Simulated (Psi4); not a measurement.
H2BO2, charge +1, singlet, geometry from GFN2-xTB (a state made from the parent by changing its charge); MP2/6-311+G(2d,p) run with Psi4 1.11.

Input for Psi4:
```
memory 2 GB

molecule {
1 1
O     1.14874976    0.11439315   -0.40506239
B     0.00000000    0.00000000   -0.00000000
O    -1.14874976   -0.11439315    0.40506239
H     2.04754253    0.12724680   -0.72918209
H    -2.04754253   -0.12724680    0.72918209
}

set {
  basis 6-311+g(2d,p)
  freeze_core true
}

energy('mp2')
print_variables()
```

The log (banner, timings and long lists left out):

```
    SCF Algorithm Type (re)set to DF.

   => Loading Basis Set <=

    Name: 6-311+G(2D,P)
    Role: ORBITAL
    Keyword: BASIS

         ---------------------------------------------------------
                                   SCF
               by Justin Turney, Rob Parrish, Andy Simmonett
                          and Daniel G. A. Smith
                              RHF Reference
         ---------------------------------------------------------

  ==> Geometry <==

    Molecular point group: c2h
    Full point group: C2h

    Geometry (in Angstrom), charge = 1, multiplicity = 1:

       Center              X                  Y                   Z               Mass
    ------------   -----------------  -----------------  -----------------  -----------------
         O            1.218031034452     0.114837897797     0.000000000000    15.994914619570
         B            0.000000000000     0.000000000000     0.000000000000    11.009305360000
         O           -1.218031034452    -0.114837897797     0.000000000000    15.994914619570
         H            2.173478958805     0.127741521353     0.000000000000     1.007825032230
         H           -2.173478958805    -0.127741521353     0.000000000000     1.007825032230

  Running in c2h symmetry.

  Rotational constants: A =   1698.97265  B =      0.29355  C =      0.29350 [cm^-1]
  Rotational constants: A = 50933918.79166  B =   8800.38918  C =   8798.86891 [MHz]
  Nuclear repulsion =   62.346882983239752

  Charge       = 1
  Multiplicity = 1
  Electrons    = 22
  Nalpha       = 11
  Nbeta        = 11

  ==> Algorithm <==

  SCF Algorithm Type is DF.
  DIIS enabled.
  MOM disabled.
  Fractional occupation disabled.
  Guess Type is SAD.
  Energy threshold   = 1.00e-08
  Density threshold  = 1.00e-08
  Integral threshold = 1.00e-12

  ==> Primary Basis <==

  Basis Set: 6-311+G(2D,P)
    Blend: 6-311+G(2D,P)
    Number of shells: 41
    Number of basis functions: 93
    Number of Cartesian functions: 99
    Spherical Harmonics?: true
    Max angular momentum: 2

   => Loading Basis Set <=

    Name: (6-311+G(2D,P) AUX)
    Role: JKFIT
    Keyword: DF_BASIS_SCF

  ==> Integral Setup <==

  SCF_SUBTYPE=INCORE selected. In-core MEM_DF algorithm will be used.
  Using in-core AOs.

  ==> MemDFJK: Density-Fitted J/K Matrices <==

    J tasked:                   Yes
    K tasked:                   Yes
    wK tasked:                   No
    Algorithm:                 Core
    Schwarz Cutoff:           1E-12
    Mask sparsity (%):       1.8730
    Fitting Condition:        1E-10

   => Auxiliary Basis Set <=

  Basis Set: (6-311+G(2D,P) AUX)
    Blend: HEAVY-AUG-CC-PVTZ-JKFIT
    Number of shells: 110
    Number of basis functions: 372
    Number of Cartesian functions: 463
    Spherical Harmonics?: true
    Max angular momentum: 4

  Minimum eigenvalue in the overlap matrix is 5.9370650749E-05.
  Reciprocal condition number of the overlap matrix is 1.0287848073E-05.
    Using symmetric orthogonalization.

  ==> Pre-Iterations <==

  SCF Guess: Superposition of Atomic Densities via on-the-fly atomic UHF (no occupation information).

   -------------------------
    Irrep   Nso     Nmo
   -------------------------
     Ag        35      35
     Bg        13      13
     Au        13      13
     Bu        32      32
   -------------------------
    Total      93      93
   -------------------------

  ==> Iterations <==

                           Total Energy        Delta E     RMS |[F,P]|

   @DF-RHF iter SAD:  -174.82502411363433   -1.74825e+02   0.00000e+00
   @DF-RHF iter   1:  -175.35031611160025   -5.25292e-01   1.03432e-02 ADIIS/DIIS
   @DF-RHF iter   2:  -175.41289114078236   -6.25750e-02   5.70611e-03 ADIIS/DIIS
   @DF-RHF iter   3:  -175.43826167973810   -2.53705e-02   6.76683e-04 ADIIS/DIIS
   @DF-RHF iter   4:  -175.43871294290688   -4.51263e-04   7.65546e-05 DIIS
   @DF-RHF iter   5:  -175.43872121327234   -8.27037e-06   1.53771e-05 DIIS
   @DF-RHF iter   6:  -175.43872169982063   -4.86548e-07   3.54758e-06 DIIS
   @DF-RHF iter   7:  -175.43872172845963   -2.86390e-08   5.82975e-07 DIIS
   @DF-RHF iter   8:  -175.43872172951825   -1.05862e-09   1.16357e-07 DIIS
   @DF-RHF iter   9:  -175.43872172956532   -4.70664e-11   2.60225e-08 DIIS
   @DF-RHF iter  10:  -175.43872172956767   -2.35900e-12   4.80604e-09 DIIS
  Energy and wave function converged.

  ==> Post-Iterations <==

    Orbital Energies [Eh]
    ---------------------

    Doubly Occupied:

[...]
    Virtual:

[...]
      35Ag    51.464900

    Final Occupation by Irrep:
             Ag    Bg    Au    Bu
    DOCC [     5,    1,    1,    4 ]
    NA   [     5,    1,    1,    4 ]
    NB   [     5,    1,    1,    4 ]

  @DF-RHF Final Energy:  -175.43872172956767

   => Energetics <=

    Nuclear Repulsion Energy =             62.3468829832397518
    One-Electron Energy =                -357.8705351341529877
    Two-Electron Energy =                 120.0849304213455468
    Total Energy =                       -175.4387217295676749

Computation Completed

Properties will be evaluated at   0.000000,   0.000000,   0.000000 [a0]

Properties computed using the SCF density matrix

 Multipole Moments:

 ------------------------------------------------------------------------------------
     Multipole            Electronic (a.u.)      Nuclear  (a.u.)        Total (a.u.)
 ------------------------------------------------------------------------------------

 L = 1.  Multiply by 2.5417464519 to convert [e a0] to [Debye]
 Dipole X            :          0.0000000            0.0000000            0.0000000
 Dipole Y            :          0.0000000            0.0000000            0.0000000
 Dipole Z            :          0.0000000            0.0000000            0.0000000
 Magnitude           :                                                    0.0000000

 ------------------------------------------------------------------------------------

  //>>>>>>>>>>>>>>>>>>>>>>>>>>>>>>>>>>>//
  //               DFMP2               //
  //<<<<<<<<<<<<<<<<<<<<<<<<<<<<<<<<<<<//

   => Loading Basis Set <=

    Name: (6-311+G(2D,P) AUX)
    Role: RIFIT
    Keyword: DF_BASIS_MP2

	 --------------------------------------------------------
	                          DF-MP2
	      2nd-Order Density-Fitted Moller-Plesset Theory

	        Rob Parrish, Justin Turney, Andy Simmonett,
	           Ed Hohenstein, and C. David Sherrill
	 --------------------------------------------------------

   => Auxiliary Basis Set <=

  Basis Set: (6-311+G(2D,P) AUX)
    Blend: HEAVY-AUG-CC-PVTZ-RI
    Number of shells: 104
    Number of basis functions: 378
    Number of Cartesian functions: 478
    Spherical Harmonics?: true
    Max angular momentum: 4

	 --------------------------------------------------------
	                 NBF =    93, NAUX =   378
	 --------------------------------------------------------
	   CLASS    FOCC     OCC    AOCC    AVIR     VIR    FVIR
	   PAIRS       3      11       8      82      82       0
	 --------------------------------------------------------

	-----------------------------------------------------------
	 ==================> DF-MP2 Energies <====================
	-----------------------------------------------------------
	 Reference Energy          =    -175.4387217295676749 [Eh]
	 Singles Energy            =      -0.0000000000000000 [Eh]
	 Same-Spin Energy          =      -0.1312946677873780 [Eh]
	 Opposite-Spin Energy      =      -0.3626138950695813 [Eh]
	 Correlation Energy        =      -0.4939085628569593 [Eh]
	 Total Energy              =    -175.9326302924246477 [Eh]
	-----------------------------------------------------------
	 ================> DF-SCS-MP2 Energies <==================
	-----------------------------------------------------------
	 SCS Same-Spin Scale       =       0.3333333333333333 [-]
	 SCS Opposite-Spin Scale   =       1.2000000000000000 [-]
	 SCS Same-Spin Energy      =      -0.0437648892624593 [Eh]
	 SCS Opposite-Spin Energy  =      -0.4351366740834975 [Eh]
	 SCS Correlation Energy    =      -0.4789015633459569 [Eh]
	 SCS Total Energy          =    -175.9176232929136177 [Eh]
	-----------------------------------------------------------

  Variable Map:
  ----------------------------------------------------------------------------
[...]
  Array Variable Map:
  ----------------------------------------------------------------------------
[...]
[...]
```
